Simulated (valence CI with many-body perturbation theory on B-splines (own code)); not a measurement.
**Missing levels of Fm LXX**

Level of theory: relativistic CI+MBPT: three valence electrons over a frozen Dirac-Fock core [Ar] 3d10, a basis of 11 s, 11 p, 10 d, 8 f, 5 g, 2 h functions for each j, with the one-electron correlation potential Σ1, the two-electron term Σ2, the three-electron term Σ3, Breit, model QED; selected CI, second order for the rest, scaled by the run's own slope (own B-spline code, finite nucleus).

No measured spectrum was set against this ion. As an estimate, large intervals hold to a few tenths of a per cent, small ones and those within an open d or f shell to about a per cent.

```
                     Level  E (× 10³ cm⁻¹)
        (4s^2 4p1/2) J=1/2            0.00
        (4s 4p1/2^2) J=1/2               ?
        (4s^2 4p3/2) J=3/2          4039.1
(4s 4p1/2 4p3/2) J=3/2 [a]          5254.5
    (4s 4p1/2 4p3/2) J=5/2          5365.0
(4s 4p1/2 4p3/2) J=3/2 [b]               ?
    (4s 4p1/2 4p3/2) J=1/2          5528.2
        (4s^2 4d3/2) J=3/2          6134.8
     (4p1/2^2 4p3/2) J=3/2               ?
        (4s^2 4d5/2) J=5/2          6907.4
(4s 4p1/2 4d3/2) J=3/2 [a]               ?
    (4s 4p1/2 4d3/2) J=5/2               ?
    (4s 4p1/2 4d3/2) J=1/2          7510.6
(4s 4p1/2 4d3/2) J=3/2 [b]          7543.2
(4s 4p1/2 4d5/2) J=5/2 [a]          8137.7
    (4s 4p1/2 4d5/2) J=7/2          8223.7
(4s 4p1/2 4d5/2) J=5/2 [b]          8296.1
    (4s 4p1/2 4d5/2) J=3/2          8315.2
     (4p1/2^2 4d3/2) J=3/2               ?
        (4s^2 4f5/2) J=5/2          9026.2
```

Levels are named by their leading jj configuration (3d3/2^4 stands for four electrons in 3d with j = 3/2), which in mixed levels can hold well under half, so a name can repeat and another be missing. Letters in brackets count levels of one name in rising energy.

Task: The levels stand in rising order. What does the calculation give for the missing energies?

Result: (4s 4p1/2^2) J=1/2 1395.9; (4s 4p1/2 4p3/2) J=3/2 [b] 5506.0; (4p1/2^2 4p3/2) J=3/2 6893.0; (4s 4p1/2 4d3/2) J=3/2 [a] 7243.4; (4s 4p1/2 4d3/2) J=5/2 7349.5; (4p1/2^2 4d3/2) J=3/2 8841.7.

Time and hardware: the run behind this took 2.3 min on one thread of Intel Xeon Platinum 8259CL (Skylake/Cascade Lake). The host was shared with other jobs.
